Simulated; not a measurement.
Total energies of trans-PtMe(PMe3)2Cl (C7H21ClP2Pt) from the program at PBE0-D4/def2-SVP, gas phase (1 Eh = 27.2114 eV = 2625.5 kJ/mol). The reference geometry is relaxed at PBE0-D4/def2-SVP.

Cartesian coordinates in Å:
```
Pt 0.000 0.008 0.025
C 0.978 1.204 1.374
H 0.329 1.942 1.869
H 1.785 1.768 0.871
H 1.445 0.602 2.174
P 1.875 -1.272 -0.353
C 3.417 -0.914 0.559
C 1.567 -3.040 -0.033
C 2.370 -1.224 -2.107
H 4.224 -1.593 0.243
H 3.243 -1.034 1.638
H 3.722 0.126 0.375
H 1.361 -3.187 1.037
H 0.669 -3.315 -0.605
H 2.426 -3.661 -0.334
H 1.477 -1.484 -2.696
H 2.679 -0.203 -2.372
H 3.190 -1.928 -2.316
Cl -1.118 -1.441 -1.615
P -2.016 1.107 0.178
C -3.362 -0.024 0.664
C -2.212 2.533 1.304
C -2.549 1.750 -1.443
H -4.344 0.472 0.614
H -3.181 -0.389 1.685
H -3.324 -0.879 -0.027
H -2.010 2.220 2.339
H -1.492 3.320 1.035
H -3.233 2.938 1.241
H -1.847 2.528 -1.776
H -2.502 0.908 -2.150
H -3.569 2.163 -1.399
```

| state | geometry | energy (Eh) |
| --- | --- | --- |
| charge 0 singlet | reference | -1540.51700 |
| charge 1 doublet | reference | -1540.23804 |
| charge -1 doublet | reference | -1540.46177 |
| charge 0 triplet | relaxed at PBE0-D4/def2-SVP | -1540.42696 |
| free Pt atom (triplet) | – | -119.25025 |
| free C atom (triplet) | – | -37.76066 |
| free H atom (doublet) | – | -0.50029 |
| free P atom (quartet) | – | -341.02153 |
| free Cl atom (doublet) | – | -459.83853 |

In the def2 sets Pt takes a core potential; there is no spin–orbit coupling.

Task: Work out the vertical ionisation energy to the doublet.

Result: E(charge 1 doublet) − E(charge 0 singlet) = -1540.23804 − (-1540.51700) = 0.27896 Eh = 7.59 eV. For comparison, −ε of the highest occupied level is 5.89 eV at this level, 1.70 eV less.

Task: Work out the vertical electron affinity, to the doublet.

Result: E(charge 0 singlet) − E(charge -1 doublet) = -1540.51700 − (-1540.46177) = -0.05523 Eh = -1.50 eV; negative, so the extra electron isn't bound. The basis lacks diffuse functions, which makes affinities too small.

Task: Give the fundamental gap IE − EA, the Mulliken electronegativity (IE + EA)/2 and the hardness (IE − EA)/2.

Result: From the values in Eh: IE − EA = 0.27896 − (-0.05523) = 0.33419 Eh = 9.09 eV; (IE + EA)/2 = 3.04 eV; (IE − EA)/2 = 4.55 eV. The HOMO–LUMO gap of the same run is 6.20 eV, 2.89 eV smaller than the fundamental gap.

Task: Which of the charge 0 states is lowest, and how far above it are the others?

Result: The singlet. triplet: -1540.42696 − (-1540.51700) = 0.09004 Eh = 236.4 kJ/mol.

Task: What is the binding energy per atom against free atoms?

Result: Atoms: 1 × (-119.25025) + 7 × (-37.76066) + 21 × (-0.50029) + 2 × (-341.02153) + 1 × (-459.83853) = -1535.96255 Eh. Binding: -1535.96255 − (-1540.51700) = 4.55445 Eh = 123.93 eV, or 3.87 eV for each of 32 atoms (no zero-point energy, no counterpoise term).

At PBE0-D4/def2-SVP the highest occupied level of the charge -1 doublet lies above zero (up to 2.84 eV). By energy differences it is unbound by 1.50 eV (vertical, against the charge 0 singlet, at PBE0-D4/def2-SVP) and held by the finite basis.

Cost: 4 timed runs behind this (PBE0-D4/def2-SVP single point; inputs of 32 atoms) took 8.5 to 42 s of wall time each, on 6 threads of Intel Xeon at 2.7 GHz. Launch command: `dft run in.yaml --threads 6 --pin off --events-out ev --progress --plain --max-ram 7833MiB`. The hosts were shared, so the times are rough. The program was a development build.
